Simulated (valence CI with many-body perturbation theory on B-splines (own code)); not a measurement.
Th XLI: key properties

Computed by configuration interaction combined with many-body perturbation theory (CI+MBPT): four valence electrons over a frozen Dirac-Fock core [Kr] 4d10, radial functions for each j: 7 s, 7 p, 7 d, 7 f, 4 g, 2 h, with the one-electron correlation potential Σ1, the two-electron term Σ2, the three-electron term Σ3, Breit, model QED; selected CI, second order for the rest, scaled by the run's own slope (own B-spline code, finite nucleus).

The last digits are not significant, and no measured levels were compared; by estimate large intervals hold to a few tenths of a per cent, small ones and those within an open d or f shell to about a per cent. Excitations out of the core, of the other parity, are not computed and may begin above about 236 eV (a cautious bound); beyond it only levels of the ground parity were kept, without lifetimes.

Levels are named by their leading jj configuration (3d3/2^4 stands for four electrons in 3d with j = 3/2), which in mixed levels can hold well under half, so a name can repeat and another be missing.

Rates and lifetimes use the calculated energies. Strong lines usually hold to 10 to 20 %, long lifetimes can be off by a factor of two.

What is the ground level?

(4f5/2^4) J=4, composition 51 % 4f4 5I + 34 % 4f4 3H + 6 % 4f4 1G, g = 0.731.

How well does LS coupling describe the low levels?

Among the lowest 20 levels the leading LS term, summed over configurations, holds 44 % on average. For single configurations the figures are 44 % in LS and 88 % in jj coupling. Terms mix most in the J = 5 level at 18.82 eV, where the leading one holds 27 %.

Name the longest-lived excited levels whose lifetime is computed, and their main decay.

(4f5/2^4) J=2 at 5.53 eV lives 29.1 s, mostly by E2 to (4f5/2^4) J=4; (4f5/2^3 4f7/2) J=8 at 15.45 eV lives 264 ms, mostly by M1 to (4f5/2^3 4f7/2) J=7; (4f5/2^4) J=0 at 16.11 eV lives 214 ms, mostly by E2 to (4f5/2^4) J=2.

What is the ionisation energy?

1822 eV; NIST lists 1830 ± 90 eV (theoretical).

Time and hardware: the run behind this took 3 min on one thread of Intel Xeon at 2.3 GHz. The host was shared with other jobs, which can slow a run.
